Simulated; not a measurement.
A made-up structure of CH$_{5}$BOSi, singlet:

```
9
angstrom
B -0.9110 0.9425 1.0402
Si 0.6664 -0.0650 0.3192
C 0.1890 -0.7848 -1.4106
O 0.7007 -0.4359 -2.4411
H -1.9988 0.4507 0.9666
H -0.8175 2.0173 1.5516
H 1.9427 0.6815 0.1950
H 0.8501 -1.2521 1.2090
H 0.2178 0.0091 1.6645
```

It is relaxed with PBE-D4/def2-SVP and then PBE0-D4/def2-TZVP. Atoms count as bonded within 1.22 times the sum of their covalent radii (H–H: 0.88 Å). The end point is not checked to be a true minimum.

Task: Does its bonding change? (Judge from chemistry; the calculation decides.)

Result: Computed: Yes. Formed: B1–H9; broken: Si2–H9.

Where it ends: The first stage lowers the energy by 2.98 eV in 15 steps. It ends as CH₅BOSi ([BH3][SiH2][C][O]):
```tsv
atom	x (Å)	y (Å)	z (Å)
B1	-0.7730	0.8373	1.1991
Si2	0.7796	-0.2025	0.5360
C3	0.4890	-0.3565	-1.3672
O4	0.1112	-0.3132	-2.4244
H5	-1.7646	0.1805	0.9967
H6	-0.7194	1.9327	0.6964
H7	2.1602	0.3431	0.3731
H8	0.9577	-1.6737	0.7199
H9	-0.4015	0.8154	2.3647
```

Labels in which every atom is bracketed show which atoms are joined, not bond orders.

For scale, one of the runs: PBE0-D4/def2-TZVP relaxation, 160 basis functions, launched by `dft run in.yaml --threads 2 --pin off --events-out ev --progress --plain --max-ram 4352MiB`. The run took about 39 s on 2 CPU threads of an Arm Neoverse V2 (shared host).
